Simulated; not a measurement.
Consider the isomerisation: `NC(F)[SiH3]` → `N[SiH2]CF`.

Gas-phase electronic energies from the program, PBE0-D4/def2-TZVP geometries. CCSD(T)/CBS adds triple-zeta CCSD(T) − MP2 to the extrapolated MP2 energy (def2 sets, frozen cores). DFT in def2-TZVPP. Each species was taken in one conformer, which may not be the lowest.

| species | LC-ωPBE energy (Eh) |
| --- | --- |
| `NC(F)[SiH3]` | -485.68559 |
| `N[SiH2]CF` | -485.71541 |

(1) Work out ΔE.

Largest T1 diagnostic among the species: 0.012.

## Answers

(1) ΔE = (-485.71541) − (-485.68559) = -0.02982 Eh = -0.81 eV. CCSD(T)/CBS gives -0.87 eV.

From BLYP to BHLYP (50 % exact exchange), in def2-TZVPP and without D4, ΔE moves by −0.10 eV. Leaving LDA and LC-ωPBE aside and taking each functional with its dispersion term where it has one, the values, not all of them listed here, spread over 0.16 eV, from BHLYP-D4 to revPBE-D4. LDA lies +0.07 eV from PBE without D4. At CCSD(T), def2-SVP lies +0.29 eV from the extrapolated value and def2-TZVPP +0.03 eV.

Wall times of runs on species here (10 atoms): revPBE-D4/def2-TZVPP single point (2 runs), 2.1 to 2.6 s each; PBE0-D4/def2-TZVP vibrational analysis (2 runs), 2.2 to 2.5 min each. They ran on 2 threads of Arm Neoverse V1 or Arm Neoverse V2. The hosts were shared, so the times are rough. The program was a development build.
